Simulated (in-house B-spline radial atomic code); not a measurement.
A calculation on Am IV (Am3+): its settings, and results tabulated from the run. Method: scalar-relativistic (X2C) TPSSh, spin-polarised, spherical fractional occupations, Fermi nucleus of rms radius 5.9048 fm. Calculated with an all-electron radial atomic-structure program (B-spline basis).

Command:
```bash
python run_scf.py task.json out
```
Settings (nuclear radius in fm, mass in u):
```
Z                95
configuration    [Rn] 5f6
hamiltonian      x2c
method           tpssh
spin_polarised   True
nucleus          fermi
rms_radius       5.9048
atomic_mass      243.06138
speed_of_light   137.035999084
```

Output (hartree, bohr):
```
 radial grid: 77 intervals, B-splines of order 8, outer radius 51.8919 bohr

 iter        energy (Eh)    residual
    1      -30397.573470    1.65e-01
    2      -30397.581284    2.23e-03
    3      -30397.581323    7.43e-04
    4      -30397.581325    3.40e-04
    5      -30397.581325    4.20e-05
    6      -30397.581325    2.13e-05
    7      -30397.581325    5.50e-06
    8      -30397.581325    1.47e-06
    9      -30397.581325    6.59e-07

 total energy                    -30397.58133
 kinetic                           37895.3568
 electron-nucleus                 -79019.1000
 Hartree                           11240.4256
 exact exchange                      -50.6779
 exchange-correlation               -463.5859

 orbital      occ     eigenvalue          <r>       <r^2>       <1/r>       r_max
 1s up      1.000     -4593.5431    0.0120485  0.00021121     151.754    0.006566
 1s down    1.000     -4593.5432    0.0120485  0.00021121     151.754    0.006566
 2s up      1.000      -870.6099     0.053517  0.00346988      36.505      0.0457
 2s down    1.000      -870.6099    0.0535168  0.00346987     36.5051      0.0457
 2p up      3.000      -721.9622    0.0504078  0.00313485     25.8884     0.03867
 2p down    3.000      -721.9621    0.0504077  0.00313482     25.8884     0.03867
 3s up      1.000      -223.2842     0.140134   0.0226438     12.7996      0.1304
 3s down    1.000      -223.2597     0.140125   0.0226412     12.8008      0.1304
 3p up      3.000      -182.0552     0.144507   0.0243591     10.0386      0.1331
 3p down    3.000      -182.0279     0.144497    0.024356     10.0395      0.1331
 3d up      5.000      -145.1051     0.132826    0.020627     9.01653      0.1095
 3d down    5.000      -145.0815     0.132813    0.020623     9.01736      0.1094
 4s up      1.000       -58.9303      0.30386    0.104371     5.36225      0.2902
 4s down    1.000       -58.9145     0.303909    0.104401     5.36047      0.2903
 4p up      3.000       -45.3575     0.326951    0.121549     4.40661        0.31
 4p down    3.000       -45.3453     0.326984    0.121565     4.40551        0.31
 4d up      5.000       -31.4280     0.340493    0.133442     3.90359      0.3142
 4d down    5.000       -31.4138     0.340482    0.133413     3.90301      0.3142
 5s up      1.000       -14.1041     0.629067    0.442334     2.34961      0.5993
 5s down    1.000       -14.0267     0.627323      0.4399     2.35891      0.5984
 5p up      3.000        -9.8285     0.705538    0.558573     1.95184      0.6636
 5p down    3.000        -9.7179     0.702893    0.554514     1.96178      0.6618
 4f up      7.000       -17.3320     0.334116    0.130257     3.54588      0.2711
 4f down    7.000       -17.3030     0.334089    0.130192      3.5454      0.2713
 5d up      5.000        -5.2373     0.825764    0.774108     1.60908      0.7486
 5d down    5.000        -5.0822     0.822282     0.76829     1.61891      0.7451
 6s up      1.000        -2.9402      1.37255     2.10139    0.987144       1.264
 6s down    1.000        -2.8049       1.3884     2.15161    0.972633        1.27
 6p up      3.000        -1.8702      1.66073     3.08783    0.781375       1.496
 6p down    3.000        -1.7688      1.69294     3.21091     0.76279       1.513
 5f up      6.000        -1.1501      1.23121     1.82494     1.07149      0.9483
```


Caution: exact exchange at fractional occupations of open shells leaves self-interaction of up to several eV.

One-electron X2C: radii and densities carry no picture-change correction, so inner-shell <1/r> comes out high (for 1s by about 2 % at Z = 33, 5 % at 54, 10 % at 75, 30 % at 118) and <r> low.

The calculation behind this took 0.41 s of wall time on one thread (processor not recorded).
